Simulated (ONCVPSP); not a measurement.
## PBE ONCV dataset for gold, scalar-relativistic all-electron reference.

ONCVPSP 4.0.1 was run on this input:

```
# ATOM AND REFERENCE CONFIGURATION
# atsym  z   nc   nv     iexc    psfile
  Au 79.00   10    4        4      upf
#
#   n    l    f
    1    0    2.00
    2    0    2.00
    2    1    6.00
    3    0    2.00
    3    1    6.00
    3    2   10.00
    4    0    2.00
    4    1    6.00
    4    2   10.00
    4    3   14.00
    5    0    2.00
    5    1    6.00
    5    2   10.00
    6    0    1.00
#
# PSEUDOPOTENTIAL AND OPTIMIZATION
# lmax
    2
#
#   l,   rc,      ep,       ncon, nbas, qcut
    0    1.70    0.00    4    8    5.80
    1    0.45    0.00    4    8   22.00
    2    1.35    0.00    5    9    7.00
#
# LOCAL POTENTIAL
# lloc, lpopt,  rc(5),   dvloc0
    4    2    0.45    3.00
#
# VANDERBILT-KLEINMAN-BYLANDER PROJECTORs
# l, nproj, debl
    0    2    2.00
    1    2    0.60
    2    2    3.90
#
# MODEL CORE CHARGE
# icmod, fcfact, rcfact
    1    0.75    0.00
#
# LOG DERIVATIVE ANALYSIS
# epsh1, epsh2, depsh
   -5.00    5.00    0.04
#
# OUTPUT GRID
# rlmax, drl
    6.00    0.01
#
# TEST CONFIGURATIONS
# ncnf
    4
# nvcnf
#   n    l    f
    4
    5    0    2.00
    5    1    6.00
    5    2   10.00
    6    0    0.00
#
    4
    5    0    2.00
    5    1    6.00
    5    2    9.00
    6    0    0.00
#
    4
    5    0    2.00
    5    1    6.00
    5    2    8.00
    6    0    0.00
#
    4
    5    0    1.00
    5    1    6.00
    5    2   10.00
    6    0    1.00
#
```

Command:

```bash
oncvpsp.x < Au.dat > Au.out
```

Resulting log (shortened: citation, most of the input echo, consistency checks and plot data are left out):

```
[... start of the log left out ...]
         0.00100     0.02721       19.74
         0.00010     0.00272       51.57
         0.00001     0.00027      148.07

Calculating optimized projector #   2

 for l=   2

    Fraction of norm inside rc  0.080806
    Optimizing pswf for qcut=   7.01 a_B^-1,  ecut=  24.57 Ha
    Residual kinetic energy error=  2.40D-04 Ha

    Energy error per electron        Cutoff
         Ha          eV             Ha
         0.01000     0.27211       16.92
         0.00100     0.02721       21.82
         0.00010     0.00272       50.48
         0.00001     0.00027      193.39

Construct Vanderbilt / Kleinmman-Bylander projectors

B matrix Hermiticity error, ll=   0
   1   2    6.4732E-04

  Orthonormal projector coefficients  4.1636E+01  2.7641E+00

B matrix Hermiticity error, ll=   1
   1   2    3.3304E-04

  Orthonormal projector coefficients  2.4569E+02  3.8515E+01

B matrix Hermiticity error, ll=   2
   1   2   -5.5283E-04

  Orthonormal projector coefficients  2.0185E+01  1.6355E+00
oncvpsp: lschvkbb ERROR   2   1 100
```

The run stopped because the bound-state solver with the separable projectors failed.

The run took about 2.8 s on one core of a shared server CPU.
